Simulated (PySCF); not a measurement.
One of the candidates below gave these computed data.

All candidates are C3H8O3SSi.

| technique | computed result |
| --- | --- |
| Rotational structure | rotational constants A, B, C: 2.854, 0.968, 0.901 GHz [GFN2-xTB] |
| Triplet | lowest triplet excitation (Tamm–Dancoff): 4.22 eV [TDA B3LYP/def2-SVPD] |
| Polarisability | 91.9 au [B3LYP/def2-SVPD] |
| Dipole | 4.61 D [B3LYP/def2-SVPD] |
| UV, strongest line | among the 8 lowest singlet transitions: S6 at 6.85 eV (181 nm, f = 0.100) [TDDFT B3LYP/def2-SVPD] |
| UV, first state | lowest singlet excitation: 5.80 eV (214 nm, f = 0.006) [TDDFT B3LYP/def2-SVPD] |

Gas-phase values; electronic properties from PySCF, density fitting. Levels stand in brackets. Geometry: GFN2-xTB, one conformer, isolated molecule.

Task: Which candidate is it?
A. `CO[Si@@H](OC=O)SC`
B. `COCOC(=S)O[SiH3]`
C. `CS(=O)(=O)/C=C\O[SiH3]`

Result: C. It is `CS(=O)(=O)/C=C\O[SiH3]`. Numbering: `[CH3:1][S:2](=[O:3])(=[O:4])/[CH:5]=[CH:6]\[O:7][SiH3:8]`. S1 is mainly HOMO−1→LUMO (weight 0.81); the largest Löwdin shares of the orbital it empties are 0.33 on a sulfonyl oxygen, 0.17 on a sulfonyl oxygen, 0.13 on the S-methyl carbon and 0.13 on the sulfonyl sulfur, of the orbital it fills 0.33 on the vinylic carbon bearing oxygen, 0.26 on the alkene CH carbon, 0.11 on the silyl ether oxygen and 0.08 on the sulfonyl sulfur. The optimised geometry has point group C1 and is an asymmetric top.

The others, at the same levels:
- `CO[Si@@H](OC=O)SC` fails: its computed lowest singlet excitation is 5.32 eV (233 nm, f = 0.011) (against 5.80 eV), lowest triplet excitation (Tamm–Dancoff) is 5.14 eV (against 4.22 eV) and strongest line among the 8 lowest singlet transitions is S4 at 6.44 eV (193 nm, f = 0.039) (against S6 at 6.85 eV).
- `COCOC(=S)O[SiH3]` fails: its computed lowest singlet excitation is 3.81 eV (325 nm, f = 0.000) (against 5.80 eV), lowest triplet excitation (Tamm–Dancoff) is 3.50 eV (against 4.22 eV) and strongest line among the 8 lowest singlet transitions is S4 at 5.92 eV (209 nm, f = 0.159) (against S6 at 6.85 eV).

Each candidate is one conformer, not necessarily the lowest. The conformers computed, where there is a choice (atom-mapped SMILES and torsion angles):
- `[CH3:1][S:2](=[O:3])(=[O:4])/[CH:5]=[CH:6]\[O:7][SiH3:8]`: C1–S2–C5–C6 66°, C5–C6–O7–Si8 103°
- `[CH3:1][O:2][Si@@H:3]([O:4][CH:5]=[O:6])[S:7][CH3:8]`: C1–O2–Si3–O4 76°, O2–Si3–O4–C5 -58°, Si3–O4–C5–O6 -1°, O2–Si3–S7–C8 53°
- `[CH3:1][O:2][CH2:3][O:4][C:5](=[S:6])[O:7][SiH3:8]`: C1–O2–C3–O4 -72°, O2–C3–O4–C5 -179°, C3–O4–C5–S6 -1°, O4–C5–O7–Si8 -2°

Cost: 3 timed runs behind this (TDDFT B3LYP/def2-SVPD; inputs of 16 atoms) took 53 s to 1.9 min of wall time each, on one thread of Arm Neoverse N1 or Arm Neoverse V2. The hosts were shared, so the times are rough.
